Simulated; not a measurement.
The same redistribution along the group B, Al, Ga, In.

Computed with an electronic-structure code on PBE0-D4/def2-TZVP structures; ΔE is electronic, products minus reactants. CCSD(T)/CBS is the MP2 limit (def2-TZVPP, def2-QZVPP) plus CCSD(T) − MP2 in def2-TZVPP, frozen cores. Functionals use def2-TZVPP. Elements past krypton have def2 core potentials. For Ga, In outer-core shells are correlated without core-valence functions, which leaves a few kJ/mol of doubt a bond. Scalar relativity is left out up to krypton. One conformer a species, not always the lowest.

| reaction | PBE-D4 (eV) | ωB97X-V (eV) | CCSD(T)/CBS(def2) (eV) |
| --- | --- | --- | --- |
| `CBC` + `FCO[SiH3]` → `CBCF` + `CO[SiH3]` | 0.53 | 0.53 | 0.54 |
| `[CH3][AlH][CH3]` + `FCO[SiH3]` → `[CH3][AlH][CH2]F` + `CO[SiH3]` | 0.72 | 0.74 | 0.74 |
| `[CH3][GaH][CH3]` + `FCO[SiH3]` → `[CH3][GaH][CH2]F` + `CO[SiH3]` | 0.64 | 0.66 | 0.67 |
| `[CH3][InH][CH3]` + `FCO[SiH3]` → `[CH3][InH][CH2]F` + `CO[SiH3]` | 0.63 | 0.66 | 0.68 |

Largest T1 diagnostic: 0.012, for `[CH3][InH][CH2]F`.

Wall times of runs on species here: PBE0-D4/def2-TZVP vibrational analysis (8 runs), 80 s to 2.3 min each. They ran on 2 threads of various Arm Neoverse and Intel Xeon processors (where recorded). Some shared hosts; development build.
